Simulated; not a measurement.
Species: C. Configuration: [He] 2s1.75 2p2.25 (fractional occupations, a model configuration).

All-electron calculation, scalar-relativistic Kohn-Sham, PBEsol, spin-unpolarised, spherical densities, finite nucleus; Fermi nuclear charge, rms radius 2.4702 fm. Program: a radial shooting solver on a logarithmic mesh with Libxc functionals.

Energy parts (eV):
| part | energy |
|---|---|
| total | -1020.863 |
| kinetic | 1017.520 |
| electron-nucleus | -2384.947 |
| Hartree | 479.370 |
| exchange-correlation | -132.807 |

Orbitals (lengths in bohr, moments of r in powers of bohr; <r^-3> diverges for s and p1/2):
orbital  occ.  eigenvalue (eV)    <r^2>  <r^-3>
1s          2        -272.2915  0.09976       -
2s       1.75         -13.7685    3.002       -
2p       2.25          -5.3474    4.213   1.713

The highest occupied level is 2p at -5.347 eV. The electron density at the nucleus is 128.7 e/bohr^3 (large components only). Summed over all electrons, <r^2> = 14.93 bohr^2, which gives a Langevin (diamagnetic) susceptibility term of -11.8 x 10^-6 cm^3/mol.

The run behind this took 0.09 s (wall time) on one thread (processor not recorded).
